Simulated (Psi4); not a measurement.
O₂Ti (SMILES [O]=[Ti]=[O]), singlet, at a GFN2-xTB geometry (such geometries of metal compounds can be far from the true shape). Base run: BLYP/cc-pVTZ (Psi4).

Input for Psi4:
```
memory 2 GB

molecule {
0 1
  Ti    0.23899428    0.04573060    0.28655580
  O     0.69526851    0.11672313   -1.27662119
  O    -1.35250277   -0.24248227    0.48859274
}

set basis cc-pvtz

energy('blyp')
print_variables()
```

Each row names what was changed in the base input (with any setting that the change needs).

| change | ΔE vs base (kcal/mol) | <S^2> | SCF cycles | dipole (D) |
|---|---|---|---|---|
| base | 0.000 | 0.000 | 12 | 6.19 |
| charge = -1; multiplicity = 2 | -30.07 | 0.751 | 12 | - |
| charge = 1; multiplicity = 2 | 220.3 | 0.769 | 12 | - |
| charge = 2; multiplicity = 1 | (withheld) | 0.000 | 11 | - |
| reference = unrestricted | 0.000 | 0.000 | 12 | 6.19 |
| charge = 1; multiplicity = 4 | 317.1 | 3.766 | 11 | - |
| charge = 0; multiplicity = 5 | (withheld) | (withheld) | 11 | (withheld) |
| charge = 0; multiplicity = 3 | 53.16 | 2.008 | 12 | 3.03 |

Task: What belongs in the gaps?

Result: 
- charge = 2; multiplicity = 1, ΔE vs base (kcal/mol): 673.4
- charge = 0; multiplicity = 5, ΔE vs base (kcal/mol): 160.9
- charge = 0; multiplicity = 5, <S^2>: 6.011
- charge = 0; multiplicity = 5, dipole (D): 0.59

Open shells are given as the SCF converged; they aren't shown to be the lowest states, and a large step between rows can be another state.

All states are at the same geometry, so the differences are vertical. Another spin state of an ion may lie lower. Anions depend strongly on diffuse functions, and one that lies above the neutral species isn't bound at this level. A row whose <S^2> is well above S(S+1) is a mixture of spin states.
